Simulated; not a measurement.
Gas-phase electronic energies from the program, PBE0-D4/def2-TZVP geometries. CBS: MP2 limit from def2 TZ/QZ plus the TZ coupled-cluster correction, frozen cores. Functionals use def2-TZVPP. For Ge outer-core shells are correlated without core-valence functions, which leaves a few kJ/mol of doubt a bond. Scalar relativity is left out up to krypton. Each species was taken in one conformer, which may not be the lowest. Close contacts that the SMILES don't draw, and that count in the energies: Cl···B 2.37 Å in `BC(=O)CCl`.

Consider the ligand exchange at a B–C bond: `BC(=O)CCl` + `O[SiH2][GeH3]` → `BO[SiH2][GeH3]` + `O=CCCl`.

`BC(=O)CCl`:

```xyz
9

B     0.392   -0.484    1.202
C    -0.741   -0.228    0.115
O    -1.908   -0.517    0.147
C    -0.112    0.489   -1.077
Cl    1.594    0.621   -0.514
H     0.497    0.273    2.119
H     0.925   -1.551    1.244
H    -0.137   -0.094   -1.996
H    -0.510    1.490   -1.240
```

`O[SiH2][GeH3]`:

Z-matrix (Å, degrees):
```
Si
Ge 1 2.375
O 1 1.653 2 106.7
H 1 1.492 2 110.4 3 121.0
H 1 1.492 2 110.4 3 -121.0
H 2 1.539 1 109.5 3 -180.0
H 2 1.537 1 111.1 3 60.5
H 2 1.537 1 111.1 3 -60.5
H 3 0.958 1 117.7 2 179.9
```

`BO[SiH2][GeH3]`:

Cartesian coordinates in Å:
```
B 1.837 0.380 -1.006
O 1.646 0.024 0.276
Si 0.274 -0.295 1.163
Ge -1.721 -0.070 -0.124
H 2.961 0.549 -1.386
H 0.893 0.522 -1.742
H 0.403 -1.679 1.685
H 0.263 0.649 2.309
H -1.745 -1.048 -1.308
H -1.893 1.360 -0.658
H -2.916 -0.391 0.793
```

`O=CCCl`:

Cartesian coordinates in Å:
```
O -1.643 -0.755 -0.535
C -0.487 -0.725 -0.229
C 0.234 0.566 0.074
Cl 1.557 0.301 1.222
H 0.134 -1.641 -0.163
H -0.461 1.298 0.482
H 0.666 0.955 -0.851
```

```json
{"level": "PBE", "ΔE (kcal/mol)": "-28.4"}
{"level": "HF/def2-TZVPP", "ΔE (kcal/mol)": "-38.9"}
{"level": "MP2/def2-TZVPP", "ΔE (kcal/mol)": "-33.0"}
{"level": "MP2/def2-QZVPP", "ΔE (kcal/mol)": "-32.8"}
```

(1) What does CCSD(T)/CBS give? (Best estimate.)

Largest T1 diagnostic among the species: 0.015.

Answers

(1) The program gave: -32.6 kcal/mol. The listed levels differ from it by 4.2, -6.3, -0.4, -0.2 kcal/mol.

From PBE to PBE0 (25 % exact exchange), in def2-TZVPP and without D4, ΔE moves by −1.8 kcal/mol. In def2-TZVPP, CCSD(T) changes the Hartree–Fock value by +5.9 kcal/mol (the triples alone add +1.0 kcal/mol) and MP2 changes it by +5.9 kcal/mol.

CCSD(T)/CBS has its own doubt, a few kJ/mol and more with outer-core shells, so smaller differences from it don't rank the levels.

Wall times of runs on species here (7 to 11 atoms): PBE0-D4/def2-TZVPP single point (4 runs), 1.9 to 7 s each on 2 to 4 threads; MP2/def2-QZVPP single point (4 runs), 11 to 38 s each on 2 to 4 threads; PBE0-D4/def2-TZVP relaxation (4 runs), 16 to 39 s each on 2 to 4 threads; CCSD(T)/def2-TZVPP single point (4 runs), 32 s to 3.2 min each on 2 to 4 threads; PBE0-D4/def2-TZVP vibrational analysis (3 runs), 60 s to 3.3 min each on 2 threads. They ran on Arm Neoverse V1 or Arm Neoverse V2 (where recorded). Some hosts were shared with other jobs. The program was a development build.
